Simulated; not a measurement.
All-electron atom: Pd+ in [Ar] 3d10 4s1 4p6 4d9 5s1 (not the ground configuration).

All-electron calculation, Dirac Kohn-Sham, PBE, spin-unpolarised, spherical densities, point nucleus; open shells fill j = l - 1/2 first. Program: a radial shooting solver on a logarithmic mesh with Libxc functionals.

Energy parts (hartree):
part                        energy
total                  -5043.38493
kinetic                 5267.66462
electron-nucleus      -12196.92001
Hartree                 2029.34274
exchange-correlation    -143.47228

Orbitals (lengths in bohr, moments of r in powers of bohr; <r^-3> diverges for s and p1/2; r(max) is where P^2 peaks):
| orbital | occ. | eigenvalue (hartree) | <1/r> | r(max) | <r^-3> | <r^2> |
|---|---|---|---|---|---|---|
| 1s1/2 | 2 | -888.3524 | 48.24 | 0.02065 | - | 0.001371 |
| 2s1/2 | 2 | -130.2775 | 11.09 | 0.1169 | - | 0.02250 |
| 2p1/2 | 2 | -120.8915 | 11.07 | 0.09051 | - | 0.01685 |
| 2p3/2 | 4 | -115.0326 | 10.43 | 0.09467 | 3252 | 0.01818 |
| 3s1/2 | 2 | -24.07308 | 3.864 | 0.3420 | - | 0.1644 |
| 3p1/2 | 2 | -20.36839 | 3.768 | 0.3285 | - | 0.1602 |
| 3p3/2 | 4 | -19.34681 | 3.613 | 0.3383 | 576.3 | 0.1694 |
| 3d3/2 | 4 | -12.78815 | 3.445 | 0.2807 | 87.77 | 0.1508 |
| 3d5/2 | 6 | -12.58444 | 3.405 | 0.2835 | 82.84 | 0.1536 |
| 4s1/2 | 1 | -3.77519 | 1.475 | 0.8485 | - | 0.9973 |
| 4p1/2 | 2 | -2.62025 | 1.356 | 0.8884 | - | 1.161 |
| 4p3/2 | 4 | -2.45183 | 1.307 | 0.9127 | 95.01 | 1.231 |
| 4d3/2 | 4 | -0.71049 | 0.9888 | 1.058 | 8.783 | 2.235 |
| 4d5/2 | 5 | -0.69068 | 0.9757 | 1.068 | 8.191 | 2.294 |
| 5s1/2 | 1 | -0.46172 | 0.4649 | 2.346 | - | 8.659 |

The highest occupied level is 5s1/2 at -12.564 eV. The density falls to 0.001 e/bohr^3 at r = 3.97 bohr.

Run time: the calculation behind this took 0.11 s of wall time on one thread (processor not recorded).
